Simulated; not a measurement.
Reactions of C3H8GaN (`C=CN[CH2][GaH2]`).

Calculated with an electronic-structure code (gas phase, PBE0-D4/def2-TZVP geometries, no zero-point term in ΔE). CCSD(T)/CBS is the MP2 limit (def2-TZVPP, def2-QZVPP) plus CCSD(T) − MP2 in def2-TZVPP, frozen cores. This one scheme is used for every species, atoms too. No spin–orbit coupling; open shells (•) take unrestricted orbitals. Spin–orbit coupling would lower the free atoms: a little for C; clearly for Ga. For Ga outer-core shells are correlated without core-valence functions, so the limit isn't a true one: a few kJ/mol of doubt a bond, and 10 to 20 or more in all where bonds break to atoms. Scalar relativity is left out up to krypton. One conformer a species, not always the lowest.

(1) Order these by ΔE at CCSD(T)/CBS, lowest first. (Estimate.)
A. `C=CN[CH2][GaH2]` → 3 C• + Ga• + 8 H• + N•
B. `C=CN[CH2][GaH2]` → `C=C[NH][GaH2]` + `[CH2]` (triplet)
C. `C=CN[CH2][GaH2]` + `[CH3][AlH][O][SiH3]` → `[CH3][AlH][O][SiH2][GaH2]` + `C=CNC`
D. `C=CN[CH2][GaH2]` → `C/N=[C](\C)[GaH2]`
E. `C=CN[CH2][GaH2]` + H₂ → `C=CNC` + `[GaH3]`
F. `C=CN[CH2][GaH2]` + CH₃OH → `C[O][GaH2]` + `C=CNC`
G. `C=CN[CH2][GaH2]` + H–F → `C=CNCF` + `[GaH3]`
H. `C=CN[CH2][GaH2]` + `OBCl` → `O[B](Cl)[GaH2]` + `C=CNC`

Largest T1 diagnostic: 0.015, for `C[O][GaH2]`.

## Answers

(1) F (-0.45 eV), E (+0.11 eV), C (+0.22 eV), D (+0.31 eV), H (+0.41 eV), G (+0.86 eV), B (+3.76 eV), A (+48.37 eV).

Wall-clock times of runs on species here: PBE0-D4/def2-TZVP vibrational analysis (12 runs), 0.15 s to 3.6 min each. They ran on 2 to 4 threads of AMD EPYC 7R13 (where recorded), plus one NVIDIA H100 GPU for one of the runs. Some shared hosts and GPUs; development build.
